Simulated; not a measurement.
`N=CC=S` + `[SH][GeH3]` → `N=[CH][GeH2][SH]` + `C=S`  (formal exchange of groups at a C–C bond)

Computed with an electronic-structure code on PBE0-D4/def2-TZVP structures; ΔE is electronic, products minus reactants. CCSD(T)/CBS adds triple-zeta CCSD(T) − MP2 to the extrapolated MP2 energy (def2 sets, frozen cores). This one scheme is used for every species. DFT in def2-TZVPP. For Ge outer-core shells are correlated without core-valence functions, which leaves a few kJ/mol of doubt a bond. Scalar relativity is left out up to krypton. Each species was taken in one conformer, which may not be the lowest.

| level | ΔE (eV) |
| --- | --- |
| PBE-D4 | 0.25 |
| ωB97X-V | 0.17 |
| r2SCAN | 0.26 |
| MP2/def2-TZVPP | 0.18 |
| CCSD/def2-TZVPP | 0.12 |
| MP2/def2-QZVPP | 0.18 |
| SCS-MP2/def2-QZVPP | 0.15 |
| MP2/CBS(def2) | 0.18 |

Question: What does CCSD(T)/CBS give? (Best estimate.)

Answer: the program gave: +0.14 eV. The listed levels differ from it by 0.11, 0.03, 0.12, 0.04, -0.02, 0.04, 0.01, 0.04 eV.

Largest T1 diagnostic among the species: 0.016.

In def2-TZVPP, CCSD(T) changes the Hartree–Fock value by +0.04 eV (the triples alone add +0.03 eV) and MP2 changes it by +0.07 eV.

CCSD(T)/CBS has its own doubt, a few kJ/mol and more with outer-core shells, so smaller differences from it don't rank the levels.

Wall-clock times of runs on species here (4 to 9 atoms): PBE-D4/def2-TZVPP single point (4 runs), 0.7 to 2.2 s each on 2 to 4 threads; PBE0-D4/def2-TZVP vibrational analysis (3 runs), 12 to 80 s each on 2 threads. The processor was Arm Neoverse V1 (where recorded). Some hosts were shared, and the program was a development build.
